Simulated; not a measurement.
Values are calculated unless marked as measured or tabulated.
The lawrencium ion Lr2+, configuration [Rn] 5f14 7s1 (the NIST ground configuration). Level of theory: scalar-relativistic Kohn-Sham, BLYP, spin-polarised, spherical densities, finite nucleus; open shells are filled with parallel spins first (spin-orbit coupling, left out, can overturn this in heavy ions); Fermi nuclear charge, rms radius 5.95 fm (estimated from 0.836 A^(1/3) + 0.57 fm) (a radial shooting solver on a logarithmic mesh with Libxc functionals).

Radial electron density D(r) = 4 pi r^2 rho(r):

r (bohr)  D(r) (e/bohr)  spin D(r)
0.002713          107.5    0.00288
0.003736          132.2    0.00313
0.005104          149.9    0.00284
0.006973          155.3    0.00184
0.009526          146.7   0.000406
0.01301           134.7  -0.000318
0.01792           141.4    0.00133
0.02448           176.6    0.00483
0.03345           208.6    0.00549
0.04569           193.5   0.000898
0.06243           166.1    0.00181
0.08528           193.0     0.0102
0.1174            195.6   0.000443
0.1604            139.4    0.00174
0.2192            150.8     0.0141
0.2995            131.2   -0.00164
0.4091            65.25     0.0404
0.5589            57.74    -0.0113
0.7697            43.90     0.0449
1.052             24.50     0.0744
1.437             12.26   -0.00923
1.962             4.228      0.267
2.681             1.125      0.485
3.663            0.3159      0.273
5.044           0.04843     0.0476
6.891          0.002311    0.00231

D(r) has 5 maxima, at r = 0.00665, 0.0357, 0.102, 0.243, 0.559 bohr, and minima at 0.0143, 0.0629, 0.177, 0.488 bohr, inside which lie 1.81, 10.63, 30.37, 63.26 electrons.

Time and hardware: the calculation behind this took 0.35 s of wall time on one thread (processor not recorded).
